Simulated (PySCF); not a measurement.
**Correlation energy of Hs(106+) (hassium, charge +106)**

1s2, closed-shell 1S. Calculation: PySCF 2.14, in an even-tempered Gaussian basis (15 s from 460 bohr⁻², ratio 2.2; 7 p from 700 bohr⁻², ratio 2.4; 4 d from 2100 bohr⁻², ratio 2.4; 3 f from 3100 bohr⁻², ratio 2.4; 3 g from 4700 bohr⁻², ratio 2.4); the non-relativistic Hamiltonian (point nucleus). Frozen: nothing; 2 electrons correlated; the 11 highest virtual orbitals of each spin left out.

With two correlated electrons CCSD is exact within the correlated space (frozen core and kept virtual orbitals).

| level | correlation energy (mhartree) |
| --- | --- |
| CCSD | -45.87 |

Diagnostics: T1 = 1.8e-07, D1 = 0.0000, largest double amplitude 0.000.

A non-relativistic calculation at this Z misses sizeable relativistic shifts.

Cost of the coupled-cluster step: roughly 7 core-seconds, for 2 correlated electrons.

Iterations:

```
CC2 = 0
CCSD nocc = 1, nmo = 93
frozen orbitals [93, 94, 95, 96, 97, 98, 99, 100, 101, 102, 103]
max_cycle = 100
direct = 0
conv_tol = 1e-08
conv_tol_normt = 1e-06
diis_space = 8
diis_start_cycle = 0
Init t2, MP2 energy = -11596.6516990977  E_corr(MP2) -0.0457609263071368
Init E_corr(CCSD) = -0.0457609263071368
cycle = 1  E_corr(CCSD) = -0.0458712880589272  dE = -0.000110361752  norm(t1,t2) = 4.59842e-06
cycle = 2  E_corr(CCSD) = -0.0458718329865032  dE = -5.44927576e-07  norm(t1,t2) = 2.4846e-08
cycle = 3  E_corr(CCSD) = -0.0458718343103625  dE = -1.32385934e-09  norm(t1,t2) = 1.46174e-10
CCSD converged
E(CCSD) = -11596.65181000566  E_corr = -0.04587183431036254
```

At this charge a non-relativistic calculation is a model, useful for the Z dependence of the correlation energy.
